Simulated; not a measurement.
Reactions of CH₆BFOSi (`OBC(F)[SiH3]`).

Calculated with an electronic-structure code (gas phase, PBE0-D4/def2-TZVP geometries, no zero-point term in ΔE). CCSD(T)/CBS adds triple-zeta CCSD(T) − MP2 to the extrapolated MP2 energy (def2 sets, frozen cores). def2 core potentials past Kr. For Br, Sb, Se, Sn outer-core shells are correlated without core-valence functions, which leaves a few kJ/mol of doubt a bond. Scalar relativity is left out up to krypton. One conformer a species, not always the lowest.

(1) Order these by ΔE at CCSD(T)/CBS, lowest first. (Best estimate.)
A. `OBC(F)[SiH3]` + `N[SiH2][SeH]` → `N[SiH2][Se][SiH3]` + `OBCF`
B. `OBC(F)[SiH3]` + `OB(O)F` → `OBB(O)F` + `OC(F)[SiH3]`
C. `OBC(F)[SiH3]` + `[OH][Sn][O][SiH3]` → `[SiH3][O][Sn][O][SiH3]` + `OBCF`
D. `OBC(F)[SiH3]` + `CCBr` → `OBCCBr` + `FC[SiH3]`
E. `OBC(F)[SiH3]` + `[OH][SbH2]` → `O[BH][SbH2]` + `OC(F)[SiH3]`
F. `OBC(F)[SiH3]` + `NCBCl` → `[SiH3]NCBCl` + `OBCF`

Largest T1 diagnostic: 0.016, for `[OH][Sn][O][SiH3]`.

Answers

(1) C (-114.8 kJ/mol), A (-78.0 kJ/mol), F (-46.3 kJ/mol), D (+5.9 kJ/mol), E (+54.9 kJ/mol), B (+216.4 kJ/mol).

Wall times of runs on species here: PBE0-D4/def2-TZVP vibrational analysis (12 runs), 27 s to 2.2 min each. They ran on 2 to 4 threads of various AMD EPYC, Arm Neoverse and Intel Xeon processors (where recorded), plus one NVIDIA H100 GPU for one of the runs. Some shared hosts and GPUs; development build.
